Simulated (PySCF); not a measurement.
Isomers of C6H12O.

All values: PBE0/pcSseg-1 (PySCF) at GFN2-xTB geometries, gas phase, one conformer each.

**Question.** Rank by the lowest Hirshfeld charge on any atom, lowest value first.
A. `[OH:1][CH:2]1[CH2:3][CH2:4][CH2:5][CH2:6][CH2:7]1` with H–O1–C2–C3 -62°, O1–C2–C3–C4 -178°, C2–C3–C4–C5 -58°, C3–C4–C5–C6 57°, C4–C5–C6–C7 -57°
B. `[CH3:1]/[CH:2]=[C:3](\[CH3:4])[CH2:5][O:6][CH3:7]` with C2–C3–C5–O6 118°, C3–C5–O6–C7 -68°
C. `[CH3:1][CH2:2][C:3](=[O:4])[CH:5]([CH3:6])[CH3:7]` with C1–C2–C3–O4 8°, C2–C3–C5–C6 96° (ethyl isopropyl ketone)
D. `[CH3:1][O:2][C:3]([CH3:4])=[C:5]([CH3:6])[CH3:7]` with C1–O2–C3–C4 56°
E. `[CH2:1]=[CH:2][O:3][C@H:4]([CH3:5])[CH2:6][CH3:7]` with C1–C2–O3–C4 1°, C2–O3–C4–C5 -82°, O3–C4–C6–C7 -65°

**Answer.** A (-0.231 e), C (-0.218 e), E (-0.158 e), B (-0.145 e), D (-0.128 e).

**Question.** Rank by the highest Hirshfeld charge on any atom, highest value first.
A. `[CH2:1]=[C:2]([O:3][CH3:4])[CH:5]([CH3:6])[CH3:7]` with C1–C2–O3–C4 0°, C1–C2–C5–C6 119°
B. `[CH3:1][CH2:2][C:3](=[O:4])[CH:5]([CH3:6])[CH3:7]` with C1–C2–C3–O4 8°, C2–C3–C5–C6 96°
C. `[CH3:1]/[CH:2]=[C:3](\[CH3:4])[CH2:5][O:6][CH3:7]` with C2–C3–C5–O6 118°, C3–C5–O6–C7 -68°
D. `[OH:1][CH2:2][CH:3]1[CH2:4][CH2:5][CH2:6][CH2:7]1` with H–O1–C2–C3 -55°, O1–C2–C3–C4 -60°, C2–C3–C4–C5 -156°, C3–C4–C5–C6 42°, C4–C5–C6–C7 -35°, C5–C6–C7–C3 14°

**Answer.** B (+0.178 e), D (+0.161 e), A (+0.083 e), C (+0.048 e).

**Question.** Rank by the highest IAO charge on any atom, highest value first.
A. `[CH3:1][CH2:2][C:3](=[O:4])[CH:5]([CH3:6])[CH3:7]` with C1–C2–C3–O4 8°, C2–C3–C5–C6 96° (ethyl isopropyl ketone)
B. `[OH:1][CH:2]1[CH2:3][CH2:4][CH2:5][CH2:6][CH2:7]1` with H–O1–C2–C3 -62°, O1–C2–C3–C4 -178°, C2–C3–C4–C5 -58°, C3–C4–C5–C6 57°, C4–C5–C6–C7 -57° (cyclohexanol)
C. `[CH2:1]=[C:2]([O:3][CH3:4])[CH:5]([CH3:6])[CH3:7]` with C1–C2–O3–C4 0°, C1–C2–C5–C6 119° (2-methoxy-3-methyl-1-butene)
D. `[CH3:1][O:2][CH:3]1[CH2:4][CH2:5][CH2:6][CH2:7]1` with C1–O2–C3–C4 73°, O2–C3–C4–C5 135°, C3–C4–C5–C6 -36°, C4–C5–C6–C7 42°, C5–C6–C7–C3 -32°

**Answer.** A (+0.390 e), B (+0.340 e), C (+0.212 e), D (+0.156 e).

All values together:

| SMILES | μ (D) | HOMO (eV) | LUMO (eV) | lowest IAO charge (e) | highest IAO charge (e) | lowest Hirshfeld charge (e) | highest Hirshfeld charge (e) |
| --- | --- | --- | --- | --- | --- | --- | --- |
| OCC1CCCC1 | 1.70 | -7.57 | 1.19 | -0.551 (O) | +0.343 (H) | -0.232 (O) | +0.161 (H) |
| C[C@H]1CCCOC1 | 1.45 | -7.09 | 1.54 | -0.420 (C) | +0.149 (H) | -0.150 (O) | +0.045 (H) |
| COC(C)=C(C)C | 1.44 | -6.02 | 1.05 | -0.448 (C) | +0.162 (C) | -0.128 (C) | +0.056 (C) |
| CCC(=O)C(C)C | 2.68 | -7.09 | -0.25 | -0.418 (C/O) | +0.390 (C) | -0.218 (O) | +0.178 (C) |
| COC1CCCC1 | 1.19 | -7.11 | 1.40 | -0.394 (O) | +0.156 (H) | -0.144 (O) | +0.049 (C/H) |
| OC1CCCCC1 | 1.73 | -7.44 | 1.42 | -0.552 (O) | +0.340 (H) | -0.231 (O) | +0.157 (H) |
| C=C(CO)CCC | 1.31 | -7.46 | 0.30 | -0.549 (O) | +0.348 (H) | -0.228 (O) | +0.160 (H) |
| C=C(OC)C(C)C | 0.77 | -6.55 | 1.18 | -0.445 (C) | +0.212 (C) | -0.166 (C) | +0.083 (C) |
| C/C=C(\C)COC | 1.47 | -6.98 | 0.56 | -0.434 (C) | +0.157 (H) | -0.145 (O) | +0.048 (H) |
| C=CO[C@H](C)CC | 0.97 | -6.63 | 0.99 | -0.436 (C) | +0.162 (H) | -0.158 (C) | +0.057 (C) |
| C=COCCCC | 1.10 | -6.68 | 1.09 | -0.436 (C) | +0.162 (H) | -0.160 (C) | +0.053 (H) |

Conformers: `[OH:1][CH2:2][CH:3]1[CH2:4][CH2:5][CH2:6][CH2:7]1` with H–O1–C2–C3 -55°, O1–C2–C3–C4 -60°, C2–C3–C4–C5 -156°, C3–C4–C5–C6 42°, C4–C5–C6–C7 -35°, C5–C6–C7–C3 14°; `[CH3:1][C@H:2]1[CH2:3][CH2:4][CH2:5][O:6][CH2:7]1` with C1–C2–C3–C4 177°, C2–C3–C4–C5 -54°, C3–C4–C5–O6 57°, C4–C5–O6–C7 -60°; `[CH3:1][O:2][C:3]([CH3:4])=[C:5]([CH3:6])[CH3:7]` with C1–O2–C3–C4 56°; `[CH3:1][CH2:2][C:3](=[O:4])[CH:5]([CH3:6])[CH3:7]` with C1–C2–C3–O4 8°, C2–C3–C5–C6 96°; `[CH3:1][O:2][CH:3]1[CH2:4][CH2:5][CH2:6][CH2:7]1` with C1–O2–C3–C4 73°, O2–C3–C4–C5 135°, C3–C4–C5–C6 -36°, C4–C5–C6–C7 42°, C5–C6–C7–C3 -32°; `[OH:1][CH:2]1[CH2:3][CH2:4][CH2:5][CH2:6][CH2:7]1` with H–O1–C2–C3 -62°, O1–C2–C3–C4 -178°, C2–C3–C4–C5 -58°, C3–C4–C5–C6 57°, C4–C5–C6–C7 -57°; `[CH2:1]=[C:2]([CH2:3][OH:4])[CH2:5][CH2:6][CH3:7]` with C1–C2–C3–O4 -114°, C2–C3–O4–H 58°, C1–C2–C5–C6 9°, C2–C5–C6–C7 177°; `[CH2:1]=[C:2]([O:3][CH3:4])[CH:5]([CH3:6])[CH3:7]` with C1–C2–O3–C4 0°, C1–C2–C5–C6 119°; `[CH3:1]/[CH:2]=[C:3](\[CH3:4])[CH2:5][O:6][CH3:7]` with C2–C3–C5–O6 118°, C3–C5–O6–C7 -68°; `[CH2:1]=[CH:2][O:3][C@H:4]([CH3:5])[CH2:6][CH3:7]` with C1–C2–O3–C4 1°, C2–O3–C4–C5 -82°, O3–C4–C6–C7 -65°; `[CH2:1]=[CH:2][O:3][CH2:4][CH2:5][CH2:6][CH3:7]` with C1–C2–O3–C4 0°, C2–O3–C4–C5 180°, O3–C4–C5–C6 180°, C4–C5–C6–C7 180°.

Cost: 11 timed runs behind this (PBE0/pcSseg-1 NMR shielding; inputs of 19 atoms) took 19 to 53 s of wall time each (median 28 s), on one thread of Arm Neoverse V2 (where recorded). Some hosts were shared with other jobs.
